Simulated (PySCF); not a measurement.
# Assigning NMR signals

Molfile (atoms numbered from 1):
```
C3H9ClSi2
     RDKit          3D

 15 14  0  0  0  0  0  0  0  0999 V2000
    1.8275   -1.2655   -0.2777 C   0  0  0  0  0  0  0  0  0  0  0  0
    1.7543    0.0282    0.4587 C   0  0  0  0  0  0  0  0  0  0  0  0
    0.7956    0.9307    0.3070 C   0  0  0  0  0  0  0  0  0  0  0  0
    0.8654    2.3704    1.2969 Cl  0  0  0  0  0  0  0  0  0  0  0  0
   -0.7553    0.9130   -0.7831 Si  0  0  0  0  0  4  0  0  0  0  0  0
   -2.4971   -0.0523    0.3943 Si  0  0  0  0  0  4  0  0  0  0  0  0
    2.7381   -1.2997   -0.8758 H   0  0  0  0  0  0  0  0  0  0  0  0
    0.9696   -1.4043   -0.9281 H   0  0  0  0  0  0  0  0  0  0  0  0
    1.8714   -2.0910    0.4324 H   0  0  0  0  0  0  0  0  0  0  0  0
    2.5642    0.2043    1.1578 H   0  0  0  0  0  0  0  0  0  0  0  0
   -0.9727    2.3144   -1.1580 H   0  0  0  0  0  0  0  0  0  0  0  0
   -0.4195    0.2170   -2.0361 H   0  0  0  0  0  0  0  0  0  0  0  0
   -2.8434    0.6844    1.6113 H   0  0  0  0  0  0  0  0  0  0  0  0
   -2.1928   -1.4275    0.8044 H   0  0  0  0  0  0  0  0  0  0  0  0
   -3.7098   -0.1142   -0.4260 H   0  0  0  0  0  0  0  0  0  0  0  0
  1  2  1  0
  2  3  2  0
  3  4  1  0
  3  5  1  0
  5  6  1  0
  1  7  1  0
  1  8  1  0
  1  9  1  0
  2 10  1  0
  5 11  1  0
  5 12  1  0
  6 13  1  0
  6 14  1  0
  6 15  1  0
M  END
```

Single conformer, non-relativistic, no solvent, averaged over atoms made equivalent by symmetry, fast rotation or ring inversion. PBE0/pcSseg-1 with gauge-including orbitals; GFN2-xTB geometry; PySCF 2.14.

Referencing at the same level of theory: TMS for ¹³C and ¹H.

Task: Assign these signals to the numbered atoms. ¹³C{¹H} NMR (computed): δ 150.0, 136.0, 21.7.

Result: 
| δ (ppm) | atoms | environment | reason |
| --- | --- | --- | --- |
| 150.0 | C2 | alkene CH | an sp2 carbon of a C=C bond |
| 136.0 | C3 | fully substituted alkene carbon | an sp2 carbon of a C=C bond |
| 21.7 | C1 | allylic methyl carbon | aliphatic region, no heteroatom directly attached |

Task: Assign these signals to the numbered atoms. ¹H NMR (600 MHz, computed): δ 6.74 (q, 1H), 4.51 (q, 2H), 3.49 (t, 3H), 1.97 (d, 3H).

Result: 
| δ (ppm) | atoms | environment | reason |
| --- | --- | --- | --- |
| 6.74 | H10 | hydrogen on an alkene CH | a vinylic proton, deshielded by the sp2 carbon and the C=C anisotropy |
| 4.51 | H11/H12 | hydrogen on a silicon bonded to C, Si | – |
| 3.49 | H13/H14/H15 | hydrogen on a silicon bonded to Si | – |
| 1.97 | H7/H8/H9 | hydrogen on an allylic methyl carbon | allylic position |

Carbons that carry Cl, above all several Cl atoms, come out too deshielded, partly because spin–orbit coupling is missing. Shifts are as computed. Against solution values, carbons near 30 ppm lie about +3 ppm off and those near 130 ppm about +5 ppm; carbons on Cl a further +6 ppm. Of 1309 compounds with measured shifts, 239 miss one by over three times the rms of a fit or turn the order of signals round; such compounds aren't used in these exercises. No couplings were computed; multiplicities are counted from neighbouring protons, with m where these are inequivalent, close in shift, in a saturated or five-membered ring or joined by F or P, and br s for small geminal =CH2 splittings.

The PBE0/pcSseg-1 NMR shielding run behind this (15 atoms in its input) took 19 s on one thread of Arm Neoverse V2, with a peak memory of 0.75 GiB. The host was shared with other jobs.
